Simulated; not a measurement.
Geometry (Å), basis def2-TZVPD:
```xyz
5

O     -1.70661     0.00560    -0.04849
C     -0.62545    -0.50963     0.24798
C      0.73170     0.18446    -0.07626
O      1.85186     0.12879    -0.01743
H     -1.79948     0.87591    -0.50298
```

Output of a run of the program:

```
Functional definition: wB97M-V
integrals: 0.07 GiB planned
767 factors; their error is unknown
integrals: 0.11 GiB planned
234 factors; integrals over basis functions are off by at most 3.2e-5 eV
mean field: 0.75 GiB planned
mean field evaluation 1: about -6164.6221 eV, gradient 7.4e1 eV
mean field evaluation 2: about -6155.1389 eV, gradient 1.1e2 eV
mean field evaluation 4: about -6172.7353 eV, gradient 4.9e0 eV
mean field evaluation 8: about -6172.7763 eV, gradient 8.4e-2 eV
mean field evaluation 16: about -6172.7822 eV, gradient 4.4e-5 eV
mean field -6172.78224714 eV, -226.8455635204 hartree, gradient 4.4e-5 eV, S^2 0.000000; 0 other end points of the search recorded, 0 dependent functions left out
the calculation of the forces begins
reference -6172.78229414 eV, -226.8455652473 hartree; 14, 14 occupied and 149, 149 virtual orbitals, 767 factors
Total energy: -6172.78229414 eV, -226.8455652473 hartree
Atom 0 at    -1.706611     0.005597    -0.048486 Å, force    -0.009384     0.161451    -0.084103 eV/Å
Atom 1 at    -0.625448    -0.509632     0.247981 Å, force    -0.287781    -0.261550     0.128154 eV/Å
Atom 2 at     0.731696     0.184458    -0.076260 Å, force     0.777827     0.108072    -0.035355 eV/Å
Atom 3 at     1.851859     0.128794    -0.017433 Å, force    -0.545919     0.080918    -0.056606 eV/Å
Atom 4 at    -1.799479     0.875910    -0.502977 Å, force     0.065257    -0.088890     0.047909 eV/Å
Dipole moment:    -0.402850     0.464057    -0.251774 e Å
```

Problem. Write an input that produces this run.

Solution. Several could match; the one computed here: 
Input:
```yaml
crystal:
  periodic: [false, false, false]
  atoms:
    - {symbol: O, position_ang: [-1.70661122, 0.00559744, -0.04848578]}
    - {symbol: C, position_ang: [-0.62544763, -0.50963170, 0.24798148]}
    - {symbol: C, position_ang: [0.73169644, 0.18445807, -0.07625975]}
    - {symbol: O, position_ang: [1.85185944, 0.12879404, -0.01743342]}
    - {symbol: H, position_ang: [-1.79947861, 0.87590996, -0.50297673]}
basis:
  gaussian:
    orbitals: def2-TZVPD
hamiltonian:
  xc: {name: wB97M-V}
total_charge: 1
output: {forces: true}
```
